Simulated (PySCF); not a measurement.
The aim was a calculation of C3H5 (SMILES C=[C]C), doublet (typed; the unrestricted solution is spin-contaminated), geometry from GFN2-xTB with CCSD/STO-3G (PySCF).

PySCF was given this input:
```python
from pyscf import gto, scf, cc

mol = gto.Mole()
mol.atom = '''
    C     1.313529    0.256226   -0.021927
    C     0.025909    0.374083   -0.010223
    H     1.837879   -0.703925   -0.002493
    H     1.970538    1.113360   -0.052235
    C    -1.206401   -0.398851    0.024477
    H    -1.008352   -1.478408    0.050837
    H    -1.788968   -0.136455    0.908191
    H    -1.809314   -0.183320   -0.858262
'''
mol.basis = 'sto-3g'
mol.charge = 0
mol.spin = 3
mol.verbose = 4
mol.build()

mf = scf.UHF(mol)
mf.kernel()

mycc = cc.CCSD(mf)
mycc.kernel()
print('E(CCSD) = %.10f' % mycc.e_tot)
mf.analyze()
```

Output, abridged:

```
PySCF version 2.14.0

[INPUT] verbose = 4
[INPUT] num. atoms = 8
[INPUT] num. electrons = 23
[INPUT] charge = 0
[INPUT] spin (= nelec alpha-beta = 2S) = 3
[INPUT] symmetry False subgroup None
[INPUT] Mole.unit = angstrom
[INPUT] Symbol           X                Y                Z      unit          X                Y                Z       unit  Magmom
[...]
nuclear repulsion = 64.2728694463984
number of shells = 14
number of NR pGTOs = 60
number of NR cGTOs = 20
basis = sto-3g
ecp = {}

******** <class 'pyscf.scf.uhf.UHF'> ********
method = UHF
initial guess = minao
damping factor = 0
level_shift factor = 0
DIIS = <class 'pyscf.scf.diis.CDIIS'>
diis_start_cycle = 1
diis_space = 8
diis_damp = 0
SCF conv_tol = 1e-09
SCF conv_tol_grad = None
SCF max_cycles = 50
direct_scf = True
direct_scf_tol = 1e-13
number electrons alpha = 13  beta = 10
Set gradient conv threshold to 3.16228e-05
init E= -115.431605478755

cycle= 1 E= -114.799955799847  delta_E= 0.632  |g|= 0.223  |ddm|= 2.64
cycle= 2 E= -114.859978444356  delta_E= -0.06  |g|= 0.0839  |ddm|= 0.387
cycle= 3 E= -114.869522003818  delta_E= -0.00954  |g|= 0.0283  |ddm|= 0.184
cycle= 4 E= -114.870726586389  delta_E= -0.0012  |g|= 0.0106  |ddm|= 0.0658
cycle= 5 E= -114.870906462131  delta_E= -0.00018  |g|= 0.00374  |ddm|= 0.0276
cycle= 6 E= -114.870931230254  delta_E= -2.48e-05  |g|= 0.00127  |ddm|= 0.0116
cycle= 7 E= -114.87093425317  delta_E= -3.02e-06  |g|= 0.000338  |ddm|= 0.00431
cycle= 8 E= -114.870934457976  delta_E= -2.05e-07  |g|= 0.000101  |ddm|= 0.0011
cycle= 9 E= -114.870934476194  delta_E= -1.82e-08  |g|= 3.15e-05  |ddm|= 0.000319
cycle= 10 E= -114.870934478159  delta_E= -1.96e-09  |g|= 9.84e-06  |ddm|= 0.000112
cycle= 11 E= -114.870934478337  delta_E= -1.79e-10  |g|= 4.3e-06  |ddm|= 2.93e-05
Extra cycle  E= -114.87093447836  delta_E= -2.31e-11  |g|= 2.71e-06  |ddm|= 7.3e-06
converged SCF energy = -114.87093447836  <S^2> = 3.7726288  2S+1 = 4.0112985

******** <class 'pyscf.cc.uccsd.UCCSD'> ********
CC2 = 0
CCSD nocc = (np.int64(13), np.int64(10)), nmo = (20, 20)
max_cycle = 50
direct = 0
conv_tol = 1e-07
conv_tol_normt = 1e-06
diis_space = 6
diis_start_cycle = 0
diis_start_energy_diff = 1e+09
Init t2, MP2 energy = -0.102469537982088
Init E_corr(UCCSD) = -0.102469537988155
cycle = 1  E_corr(UCCSD) = -0.129492257229732  dE = -0.0270227192  norm(t1,t2) = 0.0630673
cycle = 2  E_corr(UCCSD) = -0.138764483974606  dE = -0.00927222674  norm(t1,t2) = 0.0280131
[...]
E(UCCSD) = -115.0170483494391  E_corr = -0.1461138710786962
[...]
E(CCSD) = -115.0170483494
**** SCF Summaries ****
Total Energy =                        -114.870934478360425
Nuclear Repulsion Energy =              64.272869446398374
One-electron Energy =                 -281.973149393756898
Two-electron Energy =                  102.829345468998113
Two-electron Coulomb Energy =          120.410439837019993
DFT Exchange-Correlation Energy =      -17.581094368021880
**** MO energy ****
                             alpha | beta                alpha | beta
[...]
To work with the spin densities directly, `use mulliken_meta_spin()` only printing them here.

 ** Mulliken spin pop alpha/beta on meta-lowdin orthogonal AOs **
 ** Mulliken Spin Density (per AO)  **
spin_pop of  0 C 1s       -0.00004
spin_pop of  0 C 2s        0.05552
spin_pop of  0 C 2px      -0.00713
spin_pop of  0 C 2py       0.02028
spin_pop of  0 C 2pz       0.99724
spin_pop of  1 C 1s       -0.00004
spin_pop of  1 C 2s        0.20824
spin_pop of  1 C 2px       0.08274
spin_pop of  1 C 2py       0.74776
spin_pop of  1 C 2pz       0.96041
spin_pop of  2 H 1s       -0.00555
spin_pop of  3 H 1s       -0.03486
spin_pop of  4 C 1s        0.00001
spin_pop of  4 C 2s       -0.03047
spin_pop of  4 C 2px      -0.06837
spin_pop of  4 C 2py      -0.04843
spin_pop of  4 C 2pz      -0.03517
spin_pop of  5 H 1s        0.05148
spin_pop of  6 H 1s        0.05320
spin_pop of  7 H 1s        0.05320
 ** Mulliken Spin Density (per atom)  **
spin density of  0 C =      1.06587
spin density of  1 C =      1.99911
spin density of  2 H =     -0.00555
spin density of  3 H =     -0.03486
spin density of  4 C =     -0.18244
spin density of  5 H =      0.05148
spin density of  6 H =      0.05320
spin density of  7 H =      0.05320
 ** Mulliken pop alpha/beta on meta-lowdin orthogonal AOs **
 ** Mulliken pop       alpha | beta **
[...]
In total            13.00000 | 10.00000
 ** Mulliken atomic charges   ( Nelec_alpha | Nelec_beta ) **
charge of  0C =     -0.07349  (     3.56968      2.50381 )
charge of  1C =     -0.01470  (     4.00690      2.00780 )
charge of  2H =      0.03270  (     0.48088      0.48643 )
charge of  3H =      0.03964  (     0.46275      0.49761 )
charge of  4C =     -0.09914  (     2.95835      3.14079 )
charge of  5H =      0.03850  (     0.50649      0.45501 )
charge of  6H =      0.03825  (     0.50748      0.45428 )
charge of  7H =      0.03825  (     0.50748      0.45428 )
Dipole moment(X, Y, Z, Debye): -0.00992, -0.23172,  0.00626
```

Problem. Find the mistake and give the fix.

Solution. The spin was typed as 3, another state of the same parity. The run ends without an error, but with the wrong result: -115.01705 Eh against -115.21282 Eh for the correct input (122.8 kcal/mol). Signs: electrons (alpha, beta) 13, 10 in place of 12, 11; <S^2> 3.77 in place of 1.06. Mend: spin=1.
```diff
 mol.charge = 0
-mol.spin = 3
+mol.spin = 1
 mol.build()
```
